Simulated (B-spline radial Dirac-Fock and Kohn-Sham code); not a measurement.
**Db⁵⁺ 5s: cross section and angular parameters**

System: Db⁵⁺ in the configuration 1s2 2s2 2p6 3s2 3p6 3d10 4s2 4p6 4d10 4f14 5s2 5p6 5d10 5f14 6s2 6p6 (predicted ground configuration); threshold 619.4 eV (orbital energy of the model). The computed values come from an atomic code on a B-spline grid: Dirac-Hartree-Slater photoionisation with a Latter tail; cross sections with all multipoles, angular parameters from the dipole term and its interference with E2.

The run's input, task.json:

```json
{"items": [{
  "Z": 105,
  "q": 5,
  "cfg": [[1, 0, 2], [2, 0, 2], [2, 1, 6], [3, 0, 2], [3, 1, 6], [3, 2, 10], [4, 0, 2], [4, 1, 6], [4, 2, 10], [4, 3, 14], [5, 0, 2], [5, 1, 6], [5, 2, 10], [5, 3, 14], [6, 0, 2], [6, 1, 6]],
  "A": 268,
  "rrms": 5.9599,
  "do": "xps",
  "hv": [55.1, 80, 126.0, 150, 181.0, 200, 225.0, 231.0, 263.0, 339.0, 350.0, 394.0, 448.0, 953.0, 1330.0, 2100.0, 2160.0, 4000, 4020.0, 5000.0, 5100.0, 5414.7, 6350.0, 7890.0, 8320.0, 9251.7, 12000, 15000]
}]}
```

Command: `python xray2_run.py task.json out`

For linearly polarised light dσ/dΩ = σ/(4π) [1 + β P₂(cos θ) + (δ + γ cos²θ) sin θ cos φ], with θ from the polarisation vector and φ the angle between the beam and the projection of the electron momentum on the plane normal to the polarisation.

```tsv
hν (eV)	σ (kb)	β	γ
953	20.0	0.419	0.396
1330	13.2	0.800	0.662
2100	7.26	1.150	0.867
2160	6.97	1.166	0.875
4000	2.72	1.404	0.823
4020	2.70	1.406	0.822
5000	1.93	1.473	0.739
5100	1.87	1.478	0.730
5414.7	1.69	1.494	0.699
6350	1.30	1.529	0.601
7890	0.900	1.571	0.446
8320	0.822	1.581	0.406
9251.7	0.686	1.599	0.324
12000	?	?	?
15000	0.290	1.666	-0.039
```

Task: Give the values at 12000 eV.

Result: σ = 0.435 kb, β = 1.639, γ = 0.120.
